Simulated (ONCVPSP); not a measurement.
## Pseudopotential generation for lanthanum (La): ONCV, PBEsol, fully relativistic.

The input file (ONCVPSP 4.0.1):

```
# ATOM AND REFERENCE CONFIGURATION
# atsym  z   nc   nv     iexc    psfile
  La 57.00    9    5  -116133      upf
#
#   n    l    f
    1    0    2.00
    2    0    2.00
    2    1    6.00
    3    0    2.00
    3    1    6.00
    3    2   10.00
    4    0    2.00
    4    1    6.00
    4    2   10.00
    5    0    2.00
    5    1    6.00
    5    2    1.00
    6    0    1.50
    6    1    0.50
#
# PSEUDOPOTENTIAL AND OPTIMIZATION
# lmax
    3
#
#   l,   rc,      ep,       ncon, nbas, qcut
    0    2.60    0.00    4    8    6.00
    1    2.80    0.00    3    8    3.90
    2    3.60    0.00    4    9    4.50
    3    2.60    0.22    3    7    3.70
#
# LOCAL POTENTIAL
# lloc, lpopt,  rc(5),   dvloc0
    3    5    2.60    0.00
#
# VANDERBILT-KLEINMAN-BYLANDER PROJECTORs
# l, nproj, debl
    0    2    3.90
    1    2    3.70
    2    2    2.20
    3    0    1.20
#
# MODEL CORE CHARGE
# icmod, fcfact, rcfact
    0    0.00    0.00
#
# LOG DERIVATIVE ANALYSIS
# epsh1, epsh2, depsh
   -3.00    5.00    0.02
#
# OUTPUT GRID
# rlmax, drl
    6.00    0.01
#
# TEST CONFIGURATIONS
# ncnf
    4
# nvcnf
#   n    l    f
    5
    5    0    2.00
    5    1    6.00
    5    2    1.00
    6    0    2.00
    6    1    0.00
#
    5
    5    0    2.00
    5    1    6.00
    5    2    1.00
    6    0    1.00
    6    1    0.00
#
    5
    5    0    2.00
    5    1    6.00
    5    2    1.00
    6    0    0.00
    6    1    0.00
#
    5
    5    0    2.00
    5    1    6.00
    5    2    1.00
    6    0    0.00
    6    1    1.00
#
```

Command:

```bash
oncvpspr.x < La.dat > La.out
```

Resulting log (shortened: citation, most of the input echo, consistency checks and plot data are left out):

```
ONCVPSP  (Optimized Norm-Conservinng Vanderbilt PSeudopotential)
relativistic version 4.0.1

#   n    l    f        energy (Ha)
    1    0    2.00    -1.4222873D+03
    2    0    2.00    -2.2635125D+02
    2    1    6.00    -1.9832179D+02    -2.1349343D+02
    3    0    2.00    -4.8423315D+01
    3    1    6.00    -4.0045786D+01    -4.3002149D+01
    3    2   10.00    -2.9911322D+01    -3.0544046D+01
    4    0    2.00    -9.7890268D+00
    4    1    6.00    -7.1642117D+00    -7.7948278D+00
    4    2   10.00    -3.7852993D+00    -3.8947286D+00
    5    0    2.00    -1.4503477D+00
    5    1    6.00    -8.1490133D-01    -9.0792921D-01
    5    2    1.00    -1.2742971D-01    -1.3457005D-01
    6    0    1.50    -1.4768484D-01
    6    1    0.50    -5.7204561D-02    -6.3978740D-02

Reference configufation results
  iterations    25
  all-electron total energy (Ha)   -8.49417886D+03

Begin loop to  construct optimized pseudo wave functions
and semi-local pseudopoentials for all angular momenta

Calculating optimized projector #   1

 for l=   0

    Fraction of norm inside rc  0.964577
    Optimizing pswf for qcut=   6.00 a_B^-1,  ecut=  17.98 Ha
    Residual kinetic energy error=  1.39D-08 Ha

    Energy error per electron        Cutoff
         Ha          eV             Ha
         0.01000     0.27211        7.07
         0.00100     0.02721        9.77
         0.00010     0.00272       11.89
         0.00001     0.00027       13.61

Calculating optimized projector #   2

 for l=   0

    Fraction of norm inside rc  0.086037
    Optimizing pswf for qcut=   6.00 a_B^-1,  ecut=  17.98 Ha
    Residual kinetic energy error=  1.28D-08 Ha

    Energy error per electron        Cutoff
         Ha          eV             Ha
         0.01000     0.27211        5.41
         0.00100     0.02721        8.90
         0.00010     0.00272       11.45
         0.00001     0.00027       13.53

Calculating optimized projector #   1

 for l=   1

    Fraction of norm inside rc  0.925181
    Optimizing pswf for qcut=   3.90 a_B^-1,  ecut=   7.59 Ha
    Residual kinetic energy error=  6.66D-07 Ha

    Energy error per electron        Cutoff
         Ha          eV             Ha
         0.01000     0.27211        3.69
         0.00100     0.02721        4.91
         0.00010     0.00272        5.92
         0.00001     0.00027        6.79

Calculating optimized projector #   2

 for l=   1

    Fraction of norm inside rc  0.039816
    Optimizing pswf for qcut=   3.90 a_B^-1,  ecut=   7.59 Ha
    Residual kinetic energy error=  1.61D-06 Ha

    Energy error per electron        Cutoff
         Ha          eV             Ha
         0.01000     0.27211        2.50
         0.00100     0.02721        3.85
         0.00010     0.00272        4.96
         0.00001     0.00027        5.87

Calculating optimized projector #   1

 for l=   1

    Fraction of norm inside rc  0.943710
    Optimizing pswf for qcut=   3.90 a_B^-1,  ecut=   7.59 Ha
    Residual kinetic energy error=  3.16D-06 Ha

    Energy error per electron        Cutoff
         Ha          eV             Ha
         0.01000     0.27211        4.04
         0.00100     0.02721        5.28
         0.00010     0.00272        6.34
         0.00001     0.00027        7.28

Calculating optimized projector #   2

 for l=   1

    Fraction of norm inside rc  0.045491
    Optimizing pswf for qcut=   3.90 a_B^-1,  ecut=   7.59 Ha
    Residual kinetic energy error=  1.20D-06 Ha

    Energy error per electron        Cutoff
         Ha          eV             Ha
         0.01000     0.27211        2.81
         0.00100     0.02721        4.30
         0.00010     0.00272        5.41
         0.00001     0.00027        6.59

   Wellstate for l =  2  n =  8 kap= -3
     eigenvalue =   2.0726
     asymptotic potential =   2.5726
     half-point radius =  5.7375

Calculating optimized projector #   1

 for l=   2

    Fraction of norm inside rc  0.740016
    Optimizing pswf for qcut=   4.50 a_B^-1,  ecut=  10.14 Ha
    Residual kinetic energy error=  1.46D-08 Ha

    Energy error per electron        Cutoff
         Ha          eV             Ha
         0.01000     0.27211        4.02
         0.00100     0.02721        5.56
         0.00010     0.00272        6.82
         0.00001     0.00027        7.99

Calculating optimized projector #   2

 for l=   2

    Fraction of norm inside rc  0.246309
    Optimizing pswf for qcut=   4.50 a_B^-1,  ecut=  10.14 Ha
    Residual kinetic energy error=  2.16D-06 Ha

    Energy error per electron        Cutoff
         Ha          eV             Ha
         0.01000     0.27211        6.15
         0.00100     0.02721        7.96
         0.00010     0.00272        8.77
         0.00001     0.00027        9.58

   Wellstate for l =  2  n =  8 kap=  2
     eigenvalue =   2.0654

Calculating optimized projector #   1

 for l=   2

    Fraction of norm inside rc  0.756775
    Optimizing pswf for qcut=   4.50 a_B^-1,  ecut=  10.14 Ha
    Residual kinetic energy error=  1.84D-08 Ha

    Energy error per electron        Cutoff
         Ha          eV             Ha
         0.01000     0.27211        4.13
         0.00100     0.02721        5.67
         0.00010     0.00272        6.91
         0.00001     0.00027        8.06

Calculating optimized projector #   2

 for l=   2

    Fraction of norm inside rc  0.247084
    Optimizing pswf for qcut=   4.50 a_B^-1,  ecut=  10.14 Ha
    Residual kinetic energy error=  2.30D-06 Ha

    Energy error per electron        Cutoff
         Ha          eV             Ha
         0.01000     0.27211        6.23
         0.00100     0.02721        8.03
         0.00010     0.00272        8.80
         0.00001     0.00027        9.61

WARNING wellstate: localized bound state found for n= 4 l= 3
WARNING this state with energy -0.17749454
WARNING will be used for the first projector

Calculating optimized projector #   1

 for l=   3

    Fraction of norm inside rc  0.957637
    Optimizing pswf for qcut=   3.70 a_B^-1,  ecut=   6.86 Ha
    Residual kinetic energy error=  2.32D-01 Ha

    Energy error per electron        Cutoff
         Ha          eV             Ha
         0.01000     0.27211       32.82
         0.00100     0.02721       64.72

   Wellstate for l =  3  n =  4 kap=  3
     eigenvalue =   0.2200

Calculating optimized projector #   1

 for l=   3

    Fraction of norm inside rc  0.959998
    Optimizing pswf for qcut=   3.70 a_B^-1,  ecut=   6.86 Ha
    Residual kinetic energy error=  2.35D-01 Ha

    Energy error per electron        Cutoff
         Ha          eV             Ha
         0.01000     0.27211       32.92
         0.00100     0.02721       65.54

Construct Vanderbilt / Kleinmman-Bylander projectors

B matrix Hermiticity error, ll=  0  kap= -1
   1   2    8.6992D-05

  Orthonormal projector coefficients -9.0771E+00  8.1838E+00

B matrix Hermiticity error, ll=  1  kap= -2
   1   2    3.0702D-05

  Orthonormal projector coefficients -8.3527E+00  5.6068E+00

B matrix Hermiticity error, ll=  1  kap=  1
   1   2    3.6954D-05

  Orthonormal projector coefficients -8.5080E+00  6.2995E+00

B matrix Hermiticity error, ll=  2  kap= -3
   1   2    7.6934D-05

  Orthonormal projector coefficients -8.6783E+00  2.9285E+00

B matrix Hermiticity error, ll=  2  kap=  2
   1   2    7.9670D-05

  Orthonormal projector coefficients -8.7222E+00  2.9126E+00

 Orthonormal scalar projector coefficients, l =  1
 -8.4030E+00  5.8308E+00  5.5218E-03 -1.2539E-04

 Orthonormal spin-orbit projector coefficients, l =  1
 -6.1928E-01  2.1611E-01  6.1432E-02 -1.6505E-02

 Orthonormal scalar projector coefficients, l =  2
 -8.6958E+00  2.9220E+00  7.0847E-05 -1.4997E-05

 Orthonormal spin-orbit projector coefficients, l =  2
  3.0505E-02 -1.4762E-02  1.0660E-02 -2.4997E-03

 Orthonormal scalar projector coefficients, l =  3

 Orthonormal spin-orbit projector coefficients, l =  3

Pseudoatom total energy  -31.786860

Diagnostic tests using Vanderbilt-Kleinman-Bylander pseudopotentials
  relativistic with J = L +/- 1/2 projectors

   l  kap   rcore       rmatch      e in        delta e    norm test   slope test

   0  -1   2.6124051   2.6917234  -1.4503477   0.0003827   1.0027485   1.0029369
   0  -1   2.6124051   2.6917234  -0.1476848   0.0003537   1.0030583   0.9980219

   1  -2   2.8068312   2.8920527  -0.8149013   0.0000024   1.0001216   1.0001258
   1   1   2.8068312   2.8920527  -0.9079292  -0.0000014   1.0001301   1.0001263
   1  -2   2.8068312   2.8920527  -0.0572046   0.0000013   1.0000406   1.0000089
   1   1   2.8068312   2.8920527  -0.0639787   0.0000025   1.0000507   1.0000111

   2  -3   3.6085397   3.7181028  -0.1274297  -0.0000003   1.0000424   1.0000477
   2   2   3.6085397   3.7181028  -0.1345700   0.0000001   1.0000474   1.0000454
   2  -3   3.6085397   3.7181028   2.0725703   0.0000026   0.9999787   0.9999787
   2   2   3.6085397   3.7181028   2.0656173   0.0000030   0.9999771   0.9999771

   3  -4   2.6124051   2.6917234  -0.1774945  -0.0044963   1.0075272   1.0000288
   3   3   2.6124051   2.6917234  -0.1876586   0.0056678   0.9875397   0.9967223

Diagnostic tests using Vanderbilt-Kleinman-Bylander pseudopotentials
  relativistic with scalar and spin-orbit non-local projectors

   l  kap   rcore       rmatch      e in        delta e    norm test   slope test

   0  -1   2.6124051   2.6917234  -1.4503477   0.0003827   1.0027485   1.0029369
   0  -1   2.6124051   2.6917234  -0.1476848   0.0003537   1.0030583   0.9980219

   1  -2   2.8068312   2.8920527  -0.8149013  -0.0024507   1.0024139   1.0000773
   1   1   2.8068312   2.8920527  -0.9079292  -0.0026654   1.0025644   1.0003815
   1  -2   2.8068312   2.8920527  -0.0572046  -0.0001186   0.9962459   1.0001768
   1   1   2.8068312   2.8920527  -0.0639787  -0.0001173   0.9971413   1.0004246

   2  -3   3.6085397   3.7181028  -0.1274297  -0.0000032   1.0000502   1.0000345
   2   2   3.6085397   3.7181028  -0.1345700  -0.0000030   1.0000559   1.0000333
   2  -3   3.6085397   3.7181028   2.0725703  -0.0000075   0.9999788   0.9999788
   2   2   3.6085397   3.7181028   2.0656173  -0.0000070   0.9999770   0.9999770

   3  -4   2.6124051   2.6917234  -0.1774945  -0.0044963   1.0075272   1.0000288
   3   3   2.6124051   2.6917234  -0.1876586   0.0056678   0.9875397   0.9967223

Ghost test for J = L + 1/2

 Testing for bound ghosts
   n   l    E NL Schr. Eq   E Basis Diag.   E Cutoff

   1   0       -1.449965       -1.385822     38.82
   2   0       -0.147331       -0.125809     38.82

   2   1       -0.814899       -0.773241     38.68
   3   1       -0.057203       -0.025942     38.68

   3   2       -0.127430       -0.100272     34.06

 Testing for highly-localized positive-energy ghosts
       l    <radius>/rc     E Basis Diag.   E Cutoff

       2        0.805662        2.669970     34.06  WARNING - GHOST(+)

Ghost test for J = L - 1/2

 Testing for bound ghosts
   n   l    E NL Schr. Eq   E Basis Diag.   E Cutoff

   1   0       -1.449965       -1.385822     38.82
   2   0       -0.147331       -0.125809     38.82

   2   1       -0.907931       -0.864640     38.68
   3   1       -0.063976       -0.036294     38.68

   3   2       -0.134570       -0.106920     34.06

 Testing for highly-localized positive-energy ghosts
       l    <radius>/rc     E Basis Diag.   E Cutoff

       2        0.816808        2.666003     34.06  WARNING - GHOST(+)

Test configuration 0

   n   l kap    f        eae           eps        diff
   1   0  -1  2.0000-1422.28730178
   2   0  -1  2.0000 -226.35124947
   2   1  -2  4.0000 -198.32179145
   2   1   1  2.0000 -213.49343332
   3   0  -1  2.0000  -48.42331532
   3   1  -2  4.0000  -40.04578582
   3   1   1  2.0000  -43.00214939
   3   2  -3  6.0000  -29.91132195
   3   2   2  4.0000  -30.54404616
   4   0  -1  2.0000   -9.78902679
   4   1  -2  4.0000   -7.16421169
   4   1   1  2.0000   -7.79482782
   4   2  -3  6.0000   -3.78529927
   4   2   2  4.0000   -3.89472859
   5   0  -1  2.0000   -1.45034766   -1.44996492    3.83E-04
   5   1  -2  4.0000   -0.81490133   -0.81489893    2.41E-06
   5   1   1  2.0000   -0.90792921   -0.90793062   -1.41E-06
   5   2  -3  0.6000   -0.12742971   -0.12742999   -2.84E-07
   5   2   2  0.4000   -0.13457005   -0.13456997    8.35E-08
   6   0  -1  1.5000   -0.14768484   -0.14733111    3.54E-04
   6   1  -2  0.3333   -0.05720456   -0.05720327    1.29E-06
   6   1   1  0.1667   -0.06397874   -0.06397622    2.52E-06

    Total energies and differences
      AE_ref= -8.49417886E+03  AE_tst= -8.49417886E+03  dif=  0.00E+00
      PS_ref= -3.17868599E+01  PS_tst= -3.17868599E+01  dif= -5.68E-14
      PSP excitation error=  5.68E-14

Test configuration 1

   n   l kap    f        eae           eps        diff
   1   0  -1  2.0000-1422.26621163
   2   0  -1  2.0000 -226.33029217
   2   1  -2  4.0000 -198.30084944
   2   1   1  2.0000 -213.47249131
   3   0  -1  2.0000  -48.40228604
   3   1  -2  4.0000  -40.02475966
   3   1   1  2.0000  -42.98112385
   3   2  -3  6.0000  -29.89030434
   3   2   2  4.0000  -30.52302952
   4   0  -1  2.0000   -9.76803048
   4   1  -2  4.0000   -7.14323780
   4   1   1  2.0000   -7.77384376
   4   2  -3  6.0000   -3.76436639
   4   2   2  4.0000   -3.87379163
   5   0  -1  2.0000   -1.42959292   -1.42952935    6.36E-05
   5   1  -2  4.0000   -0.79453961   -0.79486093   -3.21E-04
   5   1   1  2.0000   -0.88742560   -0.88774635   -3.21E-04
   5   2  -3  0.6000   -0.11121530   -0.11141892   -2.04E-04
   5   2   2  0.4000   -0.11813552   -0.11834371   -2.08E-04
   6   0  -1  2.0000   -0.13615162   -0.13590741    2.44E-04
   6   1  -2  0.0000   -0.04726054   -0.04726054    0.00E+00
   6   1   1  0.0000   -0.05382579   -0.05382579    0.00E+00

    Total energies and differences
      AE_ref= -8.49417886E+03  AE_tst= -8.49422258E+03  dif= -4.37E-02
      PS_ref= -3.17868599E+01  PS_tst= -3.18304200E+01  dif= -4.36E-02
      PSP excitation error= -1.64E-04

Test configuration 2

   n   l kap    f        eae           eps        diff
   1   0  -1  2.0000-1422.48321157
   2   0  -1  2.0000 -226.54642712
   2   1  -2  4.0000 -198.51700991
   2   1   1  2.0000 -213.68868315
   3   0  -1  2.0000  -48.61841977
   3   1  -2  4.0000  -40.24089057
   3   1   1  2.0000  -43.19726211
   3   2  -3  6.0000  -30.10640226
   3   2   2  4.0000  -30.73912759
   4   0  -1  2.0000   -9.98387738
   4   1  -2  4.0000   -7.35900679
   4   1   1  2.0000   -7.98965164
   4   2  -3  6.0000   -3.97997237
   4   2   2  4.0000   -4.08941497
   5   0  -1  2.0000   -1.64403459   -1.64287380    1.16E-03
   5   1  -2  4.0000   -1.00814863   -1.00737722    7.71E-04
   5   1   1  2.0000   -1.10134823   -1.10057798    7.70E-04
   5   2  -3  0.6000   -0.31013643   -0.30955434    5.82E-04
   5   2   2  0.4000   -0.31803916   -0.31744777    5.91E-04
   6   0  -1  1.0000   -0.30761254   -0.30694404    6.69E-04
   6   1  -2  0.0000   -0.19471946   -0.19471946    0.00E+00
   6   1   1  0.0000   -0.20513870   -0.20513870    0.00E+00

    Total energies and differences
      AE_ref= -8.49417886E+03  AE_tst= -8.49400211E+03  dif=  1.77E-01
      PS_ref= -3.17868599E+01  PS_tst= -3.16103944E+01  dif=  1.76E-01
      PSP excitation error=  2.85E-04

Test configuration 3

   n   l kap    f        eae           eps        diff
   1   0  -1  2.0000-1422.73720731
   2   0  -1  2.0000 -226.79920577
   2   1  -2  4.0000 -198.76981670
   2   1   1  2.0000 -213.94153315
   3   0  -1  2.0000  -48.87109054
   3   1  -2  4.0000  -40.49355379
   3   1   1  2.0000  -43.44994406
   3   2  -3  6.0000  -30.35904151
   3   2   2  4.0000  -30.99176961
   4   0  -1  2.0000  -10.23585584
   4   1  -2  4.0000   -7.61082923
   4   1   1  2.0000   -8.24155400
   4   2  -3  6.0000   -4.23149716
   4   2   2  4.0000   -4.34097328
   5   0  -1  2.0000   -1.89266852   -1.89229433    3.74E-04
   5   1  -2  4.0000   -1.25421912   -1.25387373    3.45E-04
   5   1   1  2.0000   -1.34829428   -1.34804678    2.47E-04
   5   2  -3  0.6000   -0.53485695   -0.53427025    5.87E-04
   5   2   2  0.4000   -0.54393189   -0.54333965    5.92E-04
   6   0  -1  0.0000   -0.49178772   -0.49178772    0.00E+00
   6   1  -2  0.0000   -0.35512027   -0.35512027    0.00E+00
   6   1   1  0.0000   -0.36946653   -0.36946653    0.00E+00

    Total energies and differences
      AE_ref= -8.49417886E+03  AE_tst= -8.49360351E+03  dif=  5.75E-01
      PS_ref= -3.17868599E+01  PS_tst= -3.12123693E+01  dif=  5.74E-01
      PSP excitation error=  8.58E-04

Test configuration 4

   n   l kap    f        eae           eps        diff
   1   0  -1  2.0000-1422.52299279
   2   0  -1  2.0000 -226.58602462
   2   1  -2  4.0000 -198.55655282
   2   1   1  2.0000 -213.72821791
   3   0  -1  2.0000  -48.65821171
   3   1  -2  4.0000  -40.28067296
   3   1   1  2.0000  -43.23704265
   3   2  -3  6.0000  -30.14617215
   3   2   2  4.0000  -30.77889507
   4   0  -1  2.0000  -10.02357580
   4   1  -2  4.0000   -7.39864663
   4   1   1  2.0000   -8.02931810
   4   2  -3  6.0000   -4.01951366
   4   2   2  4.0000   -4.12896634
   5   0  -1  2.0000   -1.68296885   -1.68222727    7.42E-04
   5   1  -2  4.0000   -1.04578019   -1.04523494    5.45E-04
   5   1   1  2.0000   -1.13942525   -1.13893962    4.86E-04
   5   2  -3  0.6000   -0.33930074   -0.33879026    5.10E-04
   5   2   2  0.4000   -0.34757294   -0.34705536    5.18E-04
   6   0  -1  0.0000   -0.32810395   -0.32810395    0.00E+00
   6   1  -2  0.6667   -0.21572257   -0.21555802    1.65E-04
   6   1   1  0.3333   -0.22597347   -0.22580688    1.67E-04

    Total energies and differences
      AE_ref= -8.49417886E+03  AE_tst= -8.49389289E+03  dif=  2.86E-01
      PS_ref= -3.17868599E+01  PS_tst= -3.15016044E+01  dif=  2.85E-01
      PSP excitation error=  7.14E-04
```

The run took about 7.7 s on one core of a shared server CPU.
